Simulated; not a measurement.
Problem. The mean radii <r> (bohr) of the occupied orbitals of an atom or ion are listed with their occupations. All-electron calculation, scalar-relativistic Kohn-Sham, PBEsol, spin-polarised, spherical densities, finite nucleus; Fermi nuclear charge, rms radius of each element as measured or else 0.836 A^(1/3) + 0.57 fm. Program: a radial shooting solver on a logarithmic mesh with Libxc functionals.

| orbital | occ. | <r> |
|---|---|---|
| 1s up | 1 | 0.01457 |
| 1s down | 1 | 0.01457 |
| 2s up | 1 | 0.06084 |
| 2s down | 1 | 0.06082 |
| 2p up | 3 | 0.05594 |
| 2p down | 3 | 0.05591 |
| 3s up | 1 | 0.1500 |
| 3s down | 1 | 0.1501 |
| 3p up | 3 | 0.1507 |
| 3p down | 3 | 0.1509 |
| 3d up | 2 | 0.1344 |

Name the element and its charge. Open shells, if any, are filled with parallel spins first.

Solution. Z = 88, radium, charge +68: Ra68+ in [Ar] 3d2. The 1s radius gives Z: for a bare nucleus <r> = (2 gamma + 1)/(2Z) with gamma = sqrt(1 - (Z/c)^2), 0.01439 bohr for Z = 88, and screening makes it slightly larger (0.01457 here). The occupations add up to 20, and the charge is Z minus that.

The calculation behind this took 0.13 s of wall time on one thread (processor not recorded).
